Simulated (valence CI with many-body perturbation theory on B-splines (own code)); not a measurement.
## E1 line list for Hs XLIII

Method: configuration interaction combined with many-body perturbation theory (CI+MBPT): six valence electrons over a frozen Dirac-Fock core [Kr] 4d10 4f14, a basis of 9 s, 9 p, 8 d, 6 f, 3 g, 1 h functions for each j, with the one-electron correlation potential Σ1 (screened to all orders), the two-electron term Σ2, the three-electron term Σ3, Breit, model QED; selected single and double excitations, second order for the rest, scaled by the run's own slope (own B-spline code, finite nucleus).

The last digits are not significant, and no measured levels were compared; by estimate large intervals hold to a few tenths of a per cent, small ones and those within an open d or f shell to about a per cent. The list stops below the first excitations out of the core. The start configuration was taken from a lighter ion of the sequence.

Lines 1 to 37 of 37 in falling wavelength, among levels below 328.35 eV, chosen from the strongest by gf and those to the six lowest levels. Wavelengths and rates use the calculated energies. Electric multipoles are in the length gauge with retardation, E1 and E2 with the static RPA response of the core. Weak lines are less certain than strong ones. Lines between different terms over intervals too small for the method are left out, as are lines whose strength nearly cancels. The highest levels of a list are the least certain.

Levels are named by their leading jj configuration (3d3/2^4 stands for four electrons in 3d with j = 3/2), which in mixed levels can hold well under half, so a name can repeat and another be missing.

| λ vac (Å) | Upper | Lower | A (s⁻¹) | S (a.u.) with core polarisation | S without |
| --- | --- | --- | --- | --- | --- |
| 9735 | (5s 5p1/2^2 5p3/2^3) J=1 | (5s^2 5p1/2^2 5d3/2^2) J=0 | 2.04e+00 | 2.79e-06 | 3.22e-06 |
| 8697 | (5s^2 5p1/2^2 5p3/2 5d5/2) J=1 | (5s^2 5p1/2 5p3/2^3) J=1 | 7.54e-01 | 7.34e-07 | 7.36e-07 |
| 7568 | (5s^2 5p1/2^2 5d3/2^2) J=2 | (5s 5p1/2^2 5p3/2^3) J=2 | 9.21e-01 | 9.85e-07 | 1.20e-06 |
| 6394 | (5s^2 5p1/2 5p3/2^3) J=2 | (5s^2 5p1/2^2 5p3/2 5d5/2) J=1 | 1.10e+02 | 7.11e-05 | 8.45e-05 |
| 2494 | (5s^2 5p1/2 5p3/2^3) J=2 | (5s^2 5p1/2^2 5p3/2 5d5/2) J=3 | 2.16e+02 | 8.28e-06 | 9.79e-06 |
| 1463 | (5s 5p1/2^2 5p3/2^3) J=1 | (5s^2 5p1/2^2 5d3/2^2) J=2 | 3.43e+02 | 1.59e-06 | 1.72e-06 |
| 1261 | (5s^2 5p1/2 5p3/2^3) J=1 | (5s^2 5p1/2^2 5p3/2 5d5/2) J=2 | 2.86e+04 | 8.49e-05 | 1.03e-04 |
| 939.3 | (5s^2 5p1/2 5p3/2^3) J=2 | (5s^2 5p1/2^2 5p3/2 5d5/2) J=2 | 9.14e+04 | 1.87e-04 | 2.23e-04 |
| 265.9 | (5s^2 5p1/2 5p3/2^3) J=1 | (5s^2 5p1/2^2 5p3/2 5d3/2) J=1 | 1.15e+05 | 3.21e-06 | 4.65e-06 |
| 261.0 | (5s^2 5p1/2 5p3/2^3) J=1 | (5s^2 5p1/2^2 5p3/2 5d3/2) J=0 | 8.02e+05 | 2.11e-05 | 2.39e-05 |
| 249.5 | (5s^2 5p1/2 5p3/2^3) J=1 | (5s^2 5p1/2^2 5p3/2 5d3/2) J=2 | 6.97e+05 | 1.60e-05 | 1.86e-05 |
| 249.4 | (5s^2 5p1/2 5p3/2^3) J=2 | (5s^2 5p1/2^2 5p3/2 5d3/2) J=3 | 8.25e+05 | 3.16e-05 | 3.46e-05 |
| 248.0 | (5s^2 5p1/2 5p3/2^3) J=2 | (5s^2 5p1/2^2 5p3/2 5d3/2) J=1 | 3.77e+06 | 1.42e-04 | 1.71e-04 |
| 233.7 | (5s^2 5p1/2 5p3/2^3) J=2 | (5s^2 5p1/2^2 5p3/2 5d3/2) J=2 | 7.51e+05 | 2.36e-05 | 3.00e-05 |
| 120.9 | (5s 5p1/2^2 5p3/2^3) J=2 | (5s^2 5p1/2 5p3/2^3) J=2 | 1.67e+10 | 7.31e-02 | 8.54e-02 |
| 117.1 | (5s 5p1/2^2 5p3/2^3) J=2 | (5s^2 5p1/2 5p3/2^3) J=1 | 2.05e+10 | 8.11e-02 | 9.47e-02 |
| 116.8 | (5s^2 5p1/2^2 5d3/2^2) J=2 | (5s^2 5p1/2^2 5p3/2 5d5/2) J=1 | 1.80e+08 | 7.07e-04 | 7.76e-04 |
| 113.6 | (5s^2 5p1/2^2 5d3/2^2) J=2 | (5s^2 5p1/2^2 5p3/2 5d5/2) J=3 | 1.51e+08 | 5.46e-04 | 6.18e-04 |
| 110.1 | (5s 5p1/2^2 5p3/2^3) J=1 | (5s^2 5p1/2 5p3/2^3) J=2 | 5.23e+10 | 1.03e-01 | 1.20e-01 |
| 109.4 | (5s^2 5p1/2^2 5d3/2^2) J=0 | (5s^2 5p1/2^2 5p3/2 5d5/2) J=1 | 1.16e+08 | 7.52e-05 | 8.26e-05 |
| 106.9 | (5s 5p1/2^2 5p3/2^3) J=1 | (5s^2 5p1/2 5p3/2^3) J=1 | 1.00e+10 | 1.81e-02 | 2.12e-02 |
| 105.6 | (5s^2 5p1/2^2 5d3/2^2) J=2 | (5s^2 5p1/2^2 5p3/2 5d5/2) J=2 | 2.71e+07 | 7.89e-05 | 9.18e-05 |
| 82.45 | (5s^2 5p1/2^2 5p3/2 5d3/2) J=1 | (5s^2 5p1/2^2 5p3/2^2) J=0 | 1.92e+10 | 1.59e-02 | 1.79e-02 |
| 80.57 | (5s^2 5p1/2^2 5d3/2^2) J=2 | (5s^2 5p1/2^2 5p3/2 5d3/2) J=3 | 2.44e+10 | 3.15e-02 | 3.53e-02 |
| 80.43 | (5s^2 5p1/2^2 5d3/2^2) J=2 | (5s^2 5p1/2^2 5p3/2 5d3/2) J=1 | 3.16e+10 | 4.05e-02 | 4.54e-02 |
| 80.17 | (5s^2 5p1/2^2 5p3/2 5d3/2) J=2 | (5s^2 5p1/2^2 5p3/2^2) J=2 | 2.96e+10 | 3.76e-02 | 4.22e-02 |
| 78.86 | (5s^2 5p1/2^2 5d3/2^2) J=2 | (5s^2 5p1/2^2 5p3/2 5d3/2) J=2 | 3.21e+10 | 3.89e-02 | 4.37e-02 |
| 78.61 | (5s^2 5p1/2^2 5p3/2 5d3/2) J=1 | (5s^2 5p1/2^2 5p3/2^2) J=2 | 5.49e+10 | 3.95e-02 | 4.42e-02 |
| 78.48 | (5s^2 5p1/2^2 5p3/2 5d3/2) J=3 | (5s^2 5p1/2^2 5p3/2^2) J=2 | 5.21e+09 | 8.69e-03 | 9.81e-03 |
| 76.84 | (5s^2 5p1/2^2 5d3/2^2) J=0 | (5s^2 5p1/2^2 5p3/2 5d3/2) J=1 | 1.12e+11 | 2.52e-02 | 2.82e-02 |
| 63.74 | (5s^2 5p1/2^2 5p3/2 5d5/2) J=2 | (5s^2 5p1/2^2 5p3/2^2) J=2 | 4.12e+11 | 2.64e-01 | 2.94e-01 |
| 62.49 | (5s^2 5p1/2^2 5p3/2 5d5/2) J=1 | (5s^2 5p1/2^2 5p3/2^2) J=0 | 6.67e+11 | 2.41e-01 | 2.69e-01 |
| 61.16 | (5s^2 5p1/2^2 5p3/2 5d5/2) J=3 | (5s^2 5p1/2^2 5p3/2^2) J=2 | 1.22e+12 | 9.62e-01 | 1.08e+00 |
| 60.26 | (5s^2 5p1/2^2 5p3/2 5d5/2) J=1 | (5s^2 5p1/2^2 5p3/2^2) J=2 | 7.79e+10 | 2.52e-02 | 2.84e-02 |
| 39.96 | (5s 5p1/2^2 5p3/2^3) J=2 | (5s^2 5p1/2^2 5p3/2^2) J=2 | 1.45e+12 | 2.28e-01 | 2.60e-01 |
| 39.61 | (5s 5p1/2^2 5p3/2^3) J=1 | (5s^2 5p1/2^2 5p3/2^2) J=0 | 9.51e+11 | 8.75e-02 | 9.96e-02 |
| 38.70 | (5s 5p1/2^2 5p3/2^3) J=1 | (5s^2 5p1/2^2 5p3/2^2) J=2 | 2.04e+12 | 1.75e-01 | 1.99e-01 |

Run time: the run behind this took 7.2 min on one thread of Intel Xeon at 2.3 GHz. The host was shared with other jobs.
